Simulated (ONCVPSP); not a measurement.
# Cm: what ONCVPSP 4.0.1 does with a changed input

Command:

```bash
oncvpsp.x < Cm.dat > Cm.out
```

Input:

```
# ATOM AND REFERENCE CONFIGURATION
# atsym  z   nc   nv     iexc    psfile
  Cm 96.00   13    5  -116133      upf
#
#   n    l    f
    1    0    2.00
    2    0    2.00
    2    1    6.00
    3    0    2.00
    3    1    6.00
    3    2   10.00
    4    0    2.00
    4    1    6.00
    4    2   10.00
    4    3   14.00
    5    0    2.00
    5    1    6.00
    5    2   10.00
    5    3    7.00
    6    0    2.00
    6    1    6.00
    6    2    1.00
    7    0    1.75
#
# PSEUDOPOTENTIAL AND OPTIMIZATION
# lmax
    3
#
#   l,   rc,      ep,       ncon, nbas, qcut
    0    0.30    0.00    4    8    5.70
    1    2.80    0.00    4    7    4.20
    2    3.25    0.00    5   10    4.10
    3    1.00    0.00    4    7   10.80
#
# LOCAL POTENTIAL
# lloc, lpopt,  rc(5),   dvloc0
    4    3    0.95    2.00
#
# VANDERBILT-KLEINMAN-BYLANDER PROJECTORs
# l, nproj, debl
    0    2    2.40
    1    2    2.60
    2    1    1.80
    3    1    3.20
#
# MODEL CORE CHARGE
# icmod, fcfact, rcfact
    0    0.00    0.00
#
# LOG DERIVATIVE ANALYSIS
# epsh1, epsh2, depsh
   -4.00    5.00    0.02
#
# OUTPUT GRID
# rlmax, drl
    6.00    0.01
#
# TEST CONFIGURATIONS
# ncnf
    4
# nvcnf
#   n    l    f
    5
    5    3    7.00
    6    0    2.00
    6    1    6.00
    6    2    1.00
    7    0    2.00
#
    5
    5    3    7.00
    6    0    2.00
    6    1    6.00
    6    2    1.00
    7    0    1.00
#
    5
    5    3    7.00
    6    0    2.00
    6    1    6.00
    6    2    1.00
    7    0    0.00
#
    6
    5    3    7.00
    6    0    2.00
    6    1    6.00
    6    2    1.00
    7    0    0.00
    7    1    1.00
#
```

This is an input that runs to its end, with one change: rc of l = 0 set to 0.30 bohr. The unchanged file is no sound one. Note: ghosts flagged at negative energy: s at -213.1 eV, d at -15.5 eV; no localised positive-energy state flagged. A true bound ghost makes a file unfit for plane-wave use.

**Question.** How does the run end?

**Answer.** The program refuses the input: "test_data: rc < rc(lloc) for l = 0. Not allowed.".

```
ONCVPSP  (Optimized Norm-Conservinng Vanderbilt PSeudopotential)
scalar-relativistic version 4.0.1

test_data: rc < rc(lloc) for l = 0.  Not allowed.
ERROR: test_data found   1 ERROR; stopping
```
